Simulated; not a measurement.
Harmonic frequencies (cm⁻¹) at PBE0-D4/def2-TZVP from the program: 73, 115, 151, 229, 359, 384, 470, 503, 525, 618, 726, 777, 817, 834, 1228, 1349, 1447, 1457, 2000, 3057, 3103, 3147, 3163, 3188.

Q: Which molecule is it?
A. `B[CH2][SnH3]`
B. `C=C(N)S`
C. `[CH3][Sb]1[CH2][GaH]1`
D. `N=C=C(F)[SiH3]`

A: C.

Wall-clock times of runs on species here: PBE0-D4/def2-TZVP vibrational analysis (4 runs), 2 to 2.9 min each. They ran on 2 to 4 threads of Arm Neoverse V1 or Arm Neoverse V2. Shared hosts; development build.
